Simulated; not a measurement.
A nudged elastic band was laid between two geometries of CH₆Sn (8 atoms, charge 0, multiplicity 1).

Level of theory: RKS B3LYP-D4/def2-SVP.

```yaml
movable_images: 5
climbing_image: yes
spring: 5.0 eV/Å²
optimiser: quadratic models (default)
start_path: through a guess of the saddle point
force_threshold: 0.05 eV/Å
iteration_limit: 60
end_points: relaxed
```

Image 0:

```xyz
8
Properties=species:S:1:pos:R:3
Sn 0.449 0.019 0.030
C 1.063 -0.022 2.110
H 0.181 -0.134 2.758
H 1.744 -0.868 2.283
H 1.581 0.913 2.367
H 1.826 0.166 -0.993
H -0.597 1.358 -0.249
H -0.387 -1.433 -0.368
```

Image 6:

```xyz
8
Properties=species:S:1:pos:R:3
Sn 0.049 -0.029 -1.011
C 1.525 0.022 1.870
H 0.443 -0.177 1.812
H 2.014 -0.816 2.385
H 1.686 0.960 2.419
H 1.982 0.123 0.869
H -0.929 1.229 -0.193
H -0.912 -1.313 -0.213
```

(1) Which bonds break or form, and what moves?

(2) Give the energies along the band, and the barrier.

(3) What is the geometry of the highest image?

The band took 17 iterations and of the order of 2.1 core-minutes.

Answers

(1) Bonds broken: Sn1–C2, Sn1–H6. Bonds formed: C2–H6. CH6Sn becomes CH4 + H2Sn.

(2) The forces met the threshold. The highest image is number 3 of 0 to 6, 218.9 kJ/mol above the first end and 202.4 kJ/mol above the last; the last end lies 16.5 kJ/mol above the first. Neighbouring images differ by up to 1.2 eV, so the band resolves the path poorly. A vibrational analysis at the climbing image gives one clearly imaginary mode, 1066i cm⁻¹: a first-order saddle point. The orbitals stay closed-shell, which can raise the energy where a bond breaks towards radicals; this wasn't checked here.

| image | path coordinate (Å) | energy (kJ/mol) | Sn1–C2 (Å) | Sn1–H6 (Å) | C2–H6 (Å) |
| --- | --- | --- | --- | --- | --- |
| 0 | 0.00 | 0.0 | 2.17 | 1.72 | 3.20 |
| 1 | 0.54 | 22.0 | 2.14 | 1.71 | 2.76 |
| 2 | 1.07 | 121.2 | 2.23 | 1.67 | 2.27 |
| 3 | 1.61 | 218.9 | 2.55 | 1.72 | 1.85 |
| 4 | 2.14 | 100.9 | 2.70 | 1.93 | 1.29 |
| 5 | 2.68 | 19.7 | 3.09 | 2.33 | 1.11 |
| 6 | 3.22 | 16.5 | 3.24 | 2.70 | 1.10 |

(3) 
```xyz
8
Properties=species:S:1:pos:R:3
Sn 0.316 0.030 -0.511
C 1.174 -0.004 1.889
H 0.204 -0.141 2.379
H 1.845 -0.851 2.073
H 1.632 0.958 2.146
H 1.883 0.104 0.183
H -0.691 1.354 -0.050
H -0.505 -1.449 -0.171
```

Time of the run: 2.1 min on 1 thread of AMD EPYC 9R45 96-Core Processor (Zen 5), on a shared host, peak memory 0.15 GiB.
